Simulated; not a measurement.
Ligand exchange: In(CH3)2F + Cd(CH3)(NH2) → In(CH3)2(NH2) + Cd(CH3)F

Species: In(CH3)2F, singlet; Cd(CH3)(NH2), singlet; In(CH3)2(NH2), singlet; Cd(CH3)F, singlet. The partners trade F for NH2: In–F and Cd–NH2 bonds give way to In–NH2 and Cd–F.

Shapes, held fixed at every level: PBE0-D4/def2-TZVP. Programs: an electronic-structure code. Electronic energies: no zero-point or thermal term.

| level | kind | ΔE (kJ/mol) | less CCSD(T)/def2-TZVPP | core time (sum over the molecules) |
| --- | --- | --- | --- | --- |
| r2SCAN-D4/def2-TZVPP | meta-GGA | +8.5 | +0.8 | 48 s |
| PBE0-D4/def2-TZVPP | global hybrid | +7.0 | -0.7 | 27 s |
| r2SCAN0-D4/def2-TZVPP | global hybrid | +6.7 | -1.0 | 46 s |
| CCSD(T)/def2-SVP | coupled cluster or CI | +8.8 | +1.1 | 68 s |
| CCSD/def2-SVP | coupled cluster or CI | +7.8 | +0.1 | – |
| CCSD/def2-TZVPP | coupled cluster or CI | +5.9 | -1.8 | – |
| CCSD(T)/def2-TZVPP | coupled cluster or CI | +7.7 | 0.0 | 29 min |

The highest level, CCSD(T)/def2-TZVPP, gives ΔE = +7.7 kJ/mol; the levels span +5.9 to +8.8. The column of differences is taken from that level and isn't an error. No measured value is set beside it here. For atoms past krypton def2 sets carry core potentials with scalar relativity. Outer-core shells of Cd, In are correlated, in sets that cover them unevenly. Core time is wall time times threads, on shared x86 and Arm servers, and rough.

Time and hardware: 23 timed runs behind this (inputs of 6 to 12 atoms) took 1.1 s to 3.7 min of wall time each (median 4.3 s), on 2 to 4 threads of Arm Neoverse V2 (where recorded). For example: PBE0-D4/def2-TZVPP single point (4 runs), 1.1 to 2.7 s each; CCSD(T)/def2-TZVPP single point (4 runs), 38 s to 3.7 min each. Each time covers all that its run computed. Some hosts were shared, so the times are rough. The program was a development build.
